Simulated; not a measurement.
A set of 12 reactions (ligand exchange), with CCSD(T)/CBS values in kJ/mol:

| reaction | ΔE |
| --- | --- |
| `O[SiH3]` + `S[SiH]1CO1` → `[SiH3]S[SiH]1CO1` + H₂O | 19.6 |
| `C[O][GeH2][AlH2]` + `[SiH3][SeH]` → `[AlH2][Se][SiH3]` + `C[O][GeH3]` | -115.8 |
| `N=[C](Cl)[AlH][F]` + `O[SiH3]` → `[F][AlH][O][SiH3]` + `N=CCl` | -148.5 |
| `N#C[SiH](Cl)[SiH2]F` + `BN[SiH3]` → `BN([SiH3])[SiH2]F` + `N#C[SiH2]Cl` | -73.5 |
| `[AlH2][CH]1[SiH2]B1[SiH3]` + `C[SiH](O)F` → `C[SiH](F)[O][AlH2]` + `[SiH3]B1C[SiH2]1` | -73.0 |
| `C[NH][GeH2][F]` + H₂S → `[F][GeH2][SH]` + CH₃NH₂ | -25.4 |
| `N[SiH2][GeH3]` + NH₃ → `[NH2][GeH3]` + `N[SiH3]` | 19.3 |
| `CC([SiH3])I` + `O[CH2][ZnH]` → `[SiH3]O[CH2][ZnH]` + `CCI` | -100.6 |
| `[F][GeH]([AlH2])[SiH3]` + `O[SiH2][AlH2]` → `[AlH2][O][SiH2][AlH2]` + `[F][GeH2][SiH3]` | -134.6 |
| `BS[SiH2][SiH2]C` + `N=C=N` → `BN=C=N` + `C[SiH2][SiH2]S` | -19.5 |
| `B/C=C1\O[SiH2]1` + `O[SiH2][GeH2][F]` → `BO[SiH2][GeH2][F]` + `C=C1O[SiH2]1` | -94.5 |
| `O[SiH2]/N=C/F` + `CN[SiH2]F` → `CN([SiH2]O)[SiH2]F` + `N=CF` | -10.1 |

Gas-phase electronic energies from the program, PBE0-D4/def2-TZVP geometries. CCSD(T)/CBS is the MP2 limit (def2-TZVPP, def2-QZVPP) plus CCSD(T) − MP2 in def2-TZVPP, frozen cores. This one scheme is used for every species. Double bonds are as drawn, so ΔE can hold a change between cis and trans. DFT in def2-TZVPP. def2 core potentials past Kr. For Ge, I, Se outer-core shells are correlated without core-valence functions, which leaves a few kJ/mol of doubt a bond. Scalar relativity is left out up to krypton. One conformer a species, not always the lowest. Close contacts that the SMILES don't draw, and that count in the energies: H···Al 1.99 Å in `[AlH2][CH]1[SiH2]B1[SiH3]`.

Give the mean, mean absolute and largest difference (level minus CCSD(T)/CBS, kJ/mol) for: PBE-D4, PBE0-D4, ωB97X-V, B2PLYP, PBE, PBE0, HF/def2-TZVPP, MP2/def2-TZVPP, SCS-MP2/def2-TZVPP, CCSD/def2-TZVPP, MP2/def2-QZVPP, HF/CBS(def2), MP2/CBS(def2), CCSD/CBS(def2). (Estimate.)

The calculation gave: 
```tsv
level	mean	mean absolute	largest
PBE-D4	9.3	12.7	26.0
PBE0-D4	5.4	8.5	17.7
ωB97X-V	0.2	3.1	6.2
B2PLYP	-2.0	6.2	-12.3
PBE	9.3	12.6	27.9
PBE0	5.3	8.4	19.2
HF/def2-TZVPP	-12.0	18.5	-37.5
MP2/def2-TZVPP	-2.9	3.7	-8.9
SCS-MP2/def2-TZVPP	-4.7	6.8	-13.1
CCSD/def2-TZVPP	-2.5	4.7	-8.8
MP2/def2-QZVPP	-2.8	3.6	-9.4
HF/CBS(def2)	-13.0	19.7	-39.2
MP2/CBS(def2)	-2.2	3.5	-10.3
CCSD/CBS(def2)	-1.7	2.8	-6.4
```

The largest T1 diagnostic in the set is 0.017, for `N=C=N` (customary mark 0.02).

CCSD(T)/CBS is a level of theory with its own doubt, and the functionals carry their triple-zeta basis error, so these figures describe this set and don't rank the functionals.

Wall-clock times of runs on species here (3 to 14 atoms): PBE-D4/def2-TZVPP single point (47 runs), 0.2 to 5.5 s each on 2 to 4 threads, plus one NVIDIA H100 GPU for one of the runs; wB97X-V/def2-TZVPP single point (47 runs), 0.45 to 13 s each on 2 to 4 threads, plus one NVIDIA H100 GPU for one of the runs; PBE0-D4/def2-TZVP relaxation (47 runs), 0.6 s to 2.6 min each on 2 to 4 threads, plus one NVIDIA H100 GPU for one of the runs; PBE0-D4/def2-TZVP vibrational analysis (38 runs), 0.8 s to 3.9 min each on 2 to 4 threads, plus one NVIDIA H100 GPU for one of the runs. They ran on various AMD EPYC, Arm Neoverse and Intel Xeon processors (where recorded). Some hosts and some GPUs were shared, and the program was a development build.
